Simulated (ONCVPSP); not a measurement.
## What one change does to a pseudopotential (radium (Ra), ONCV)

- Element: Ra (Z = 88)
- Generator: ONCVPSP 4.0.1
- Type: optimised norm-conserving Vanderbilt (ONCV)
- Functional: PBE
- Relativity: scalar-relativistic
- Frozen core: [Xe] 4f14 5d10
- Valence charge: 10
- Reference configuration: 6s2 6p6 7s2
- Partial waves: 6s+7s: rc 2.80 bohr, ncon 4, nbas 7, qcut 4.2 1/bohr, 2 projectors; 6p: rc 2.65 bohr, ncon 4, nbas 6, qcut 5.6 1/bohr, 1 projector; d scattering state at 0.29 Ha: rc 2.25 bohr, ncon 5, nbas 8, qcut 3.7 1/bohr, local
- Local potential: the d channel
- Core correction: Teter function fitted to the true core (icmod 2), fcfact 0.2

In the d channel the program set the typed energies aside and used 0.050 Ha.

Change: p: rc 3.86.

Cutoffs: the cutoffs (Ha) at which the residual kinetic energy of the hardest occupied pseudo-wave falls to 1 and 0.1 mHa per electron; they do not see the model core or the augmentation charge, which bear on the density cutoff. Errors are all-electron minus pseudo energies relative to the spin-unpolarised reference configuration.

Problem. How do hardness, ghosts and transferability respond?

Solution. The potential gets softer (9.0 Ha and 11 Ha → 6.1 Ha and 7.4 Ha); of the 4 tests that both files solve, the error grows in 2 and shrinks in 1 by more than 15 % and 0.3 meV (median size 1.8 → 2.3 meV); neither file shows a bound ghost. A larger radius leaves more room for a smooth pseudo-wave, so fewer plane waves are needed.

```tsv
quantity	base	changed
cutoff, loose	9.0 Ha	6.1 Ha
cutoff, tight	11 Ha	7.4 Ha
loose cutoff by channel	s 6.1 Ha, p 9.0 Ha	s 6.1 Ha, p 3.8 Ha
bound ghosts	none	none
GHOST(+) flags under 300 eV	s at 4.9 eV	s at 4.9 eV
error for 6s2 6p6 7s1, meV [ΔE 5.45 eV]	-0.8	-0.1
error for 6s2 6p6 7s0, meV [ΔE 15.59 eV]	-2.8	+4.4
error for 6s2 6p6 7s1.5, meV [ΔE 2.17 eV]	-0.3	-0.2
error for 6s2 6p6 7s0 7p2, meV [ΔE 4.81 eV]	+272	+343
s: phases at 2.85 bohr within 0.05 rad from the reference energy up to (Ha; the scan ends near 5)	0.1	0.1
d: phases at 2.28 bohr within 0.05 rad from the reference energy up to (Ha; the scan ends near 5)	1.7	1.7
rms error of d²Exc/dni dnj with the model core, mHa	0.83	0.65
```

Base: The cutoffs count occupied waves only; projector 1 of the d channel, the hardest unoccupied one, needs 32 Ha at the loose tolerance. Changed file: The cutoffs count occupied waves only; projector 1 of the d channel, the hardest unoccupied one, needs 32 Ha at the loose tolerance.

Two timed runs behind this took 5.3 s of wall time each, on one thread (processor not recorded).
